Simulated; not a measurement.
Basis sets compared for (Cl2Al-mu-NHMe)2 (C₂H₈Al₂Cl₄N₂). Charge 0, multiplicity 1. Geometry PBE-D4/def2-SVP. The program on 4 threads of Arm Neoverse V2 on a shared host; times are rough, and most runs start from earlier orbitals.

Cartesian coordinates in Å:
```
Al 1.204 -0.715 -0.388
Cl 2.568 -2.091 0.491
Cl 1.474 -0.050 -2.388
N -0.640 -1.303 -0.085
C -1.526 -1.565 -1.249
Al -0.972 0.259 1.049
Cl -1.318 -0.351 3.058
Cl -2.282 1.632 0.093
N 0.898 0.797 0.819
C 1.213 2.176 0.361
H -0.620 -2.144 0.514
H -1.153 -2.416 -1.854
H -2.562 -1.787 -0.922
H -1.557 -0.671 -1.899
H 1.402 0.617 1.703
H 0.678 2.382 -0.585
H 0.892 2.929 1.107
H 2.299 2.298 0.174
```

Binding counts from free atoms (Al doublet, Cl doublet, N quartet, C triplet, H doublet) in the same basis, without a counterpoise term.

```csv
level,functions,energy (Eh),HOMO (eV),LUMO (eV),binding per atom (eV),wall time
PBE-D4/def2-SVP,204,-2514.5207,-7.23,-0.80,3.97,3.6 s
PBE0-D4/def2-SVP,204,-2514.7556,-8.71,0.02,3.92,5.5 s
```

Question: Estimate the rows for PBE-D4/def2-TZVP, PBE0-D4/def2-TZVP.

Answer: 
```json
{"level": "PBE-D4/def2-TZVP", "functions": "394", "energy (Eh)": "-2515.5383", "HOMO (eV)": "-7.38", "LUMO (eV)": "-1.15", "binding per atom (eV)": "3.93", "wall time": "7.5 s"}
{"level": "PBE0-D4/def2-TZVP", "functions": "394", "energy (Eh)": "-2515.7585", "HOMO (eV)": "-8.79", "LUMO (eV)": "-0.32", "binding per atom (eV)": "3.88", "wall time": "18 s"}
```
